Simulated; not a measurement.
Species: Ac. Configuration: [Rn] 6d0.75 7s2 7d0.25 (fractional occupations, a model configuration). Calculated with a radial shooting solver on a logarithmic mesh with Libxc functionals: scalar-relativistic Kohn-Sham, SCAN, spin-polarised, spherical densities, finite nucleus; open shells are filled with parallel spins first (spin-orbit coupling, left out, can overturn this in heavy ions); meta-GGA in the generalised Kohn-Sham scheme; Fermi nuclear charge, rms radius 5.6697 fm.

Local quantities along the radius. ELF = 1/(1 + alpha^2) is the electron localisation function; alpha = (tau - tau_W)/tau_unif compares the Pauli kinetic energy density with that of the uniform gas (summed over spins); r v_xc is r times the local exchange-correlation potential of spin up (hartree bohr, multiplicative part alone); -r V(r) is the screened charge that the Kohn-Sham potential of spin up presents (atomic units); 4 pi r^2 rho is in e/bohr. tau is taken from the large components.

r (bohr)	ELF	alpha	r v_xc	-r V(r)	4 pi r^2 rho
0.0006781	1.000	0.01900	-0.1404	88.65	10.86
0.0008216	1.000	0.02009	-0.1541	88.56	14.20
0.0009876	1.000	0.02142	-0.1699	88.46	18.26
0.001187	0.999	0.02311	-0.1885	88.33	23.33
0.001438	0.999	0.02541	-0.2110	88.18	29.88
0.001729	0.999	0.02829	-0.2358	88.00	37.52
0.002078	0.999	0.03212	-0.2639	87.78	46.61
0.002518	0.999	0.03755	-0.2967	87.52	57.64
0.003027	0.998	0.04478	-0.3316	87.21	69.55
0.003638	0.997	0.05507	-0.3696	86.84	82.38
0.004409	0.995	0.07095	-0.4124	86.38	96.00
0.005299	0.991	0.09427	-0.4560	85.87	108.2
0.00637	0.983	0.1311	-0.5026	85.26	118.4
0.007718	0.963	0.1948	-0.5570	84.52	125.3
0.009277	0.918	0.2993	-0.6242	83.71	127.3
0.01115	0.815	0.4763	-0.7249	82.80	124.8
0.01351	0.626	0.7727	-0.2695	81.13	118.8
0.01624	0.434	1.141	-0.8828	80.39	113.4
0.01952	0.339	1.395	-0.6703	78.62	112.7
0.02365	0.371	1.302	-0.6515	76.74	121.0
0.02843	0.509	0.9825	-0.6836	74.72	138.0
0.03418	0.665	0.7099	-1.023	72.74	158.2
0.04141	0.742	0.5895	-1.085	70.09	172.1
0.04978	0.707	0.6439	-1.172	67.32	169.9
0.05983	0.548	0.9078	-0.5657	63.59	154.1
0.0725	0.371	1.301	-1.132	60.58	138.3
0.08714	0.382	1.271	-1.050	56.76	139.7
0.1047	0.563	0.8812	-1.438	53.10	156.1
0.1269	0.703	0.6495	-1.563	48.78	165.3
0.1526	0.652	0.7305	-1.477	44.34	146.4
0.1834	0.404	1.214	-1.703	40.15	113.3
0.2222	0.310	1.491	-1.373	35.10	98.46
0.2671	0.532	0.9378	-1.382	30.49	109.8
0.321	0.709	0.6406	-1.887	26.54	116.4
0.389	0.669	0.7036	-1.808	22.30	94.35
0.4676	0.440	1.129	-1.753	18.80	61.48
0.562	0.320	1.459	-1.446	15.45	41.79
0.681	0.509	0.9824	-1.300	12.42	35.59
0.8186	0.664	0.7108	-1.625	10.33	30.46
0.9839	0.550	0.9046	-0.8793	7.590	21.56
1.192	0.382	1.272	-1.406	6.449	13.63
1.433	0.409	1.203	-1.020	4.764	9.571
1.723	0.590	0.8342	-1.560	4.257	7.211
2.087	0.626	0.7731	-0.1568	2.027	4.873
2.509	0.416	1.184	-1.369	2.670	2.911
3.016	0.258	1.695	-0.9661	1.858	1.710
3.654	0.325	1.442	-0.9354	1.521	1.094
4.392	0.548	0.9075	-0.5294	0.9141	0.7297
5.279	0.635	0.7577	-0.7103	0.9727	0.4168
6.397	0.584	0.8438	-1.235	1.431	0.1740
7.689	0.131	2.577	-0.3910	0.5544	0.05291
9.242	0.002	25.38	-0.2497	0.3908	0.01219
11.2	0.000	60.41	-0.2922	0.4105	0.004530
13.46	0.002	20.42	-0.2830	0.3771	0.006286
16.18	0.007	12.11	-0.4159	0.4843	0.009912
19.61	0.012	8.978	-0.3639	0.4061	0.01273
23.57	0.017	7.668	-0.4193	0.4407	0.01341
28.33	0.015	8.148	-0.4716	0.4794	0.01019
34.32	0.006	13.29	-0.3614	0.3631	0.004033
41.26	0.001	33.80	-0.2053	0.2056	0.0008278

On this mesh the ELF has minima near r = 0.020, 0.072, 0.22, 0.56, 1.2, 3.0 bohr, which separate the shells, and maxima near 0.041 (0.74), 0.13 (0.70), 0.32 (0.71), 0.82 (0.66), 2.1 (0.63), 5.3 (0.64).

Cost: the calculation behind this took 0.59 s on one thread (processor not recorded).
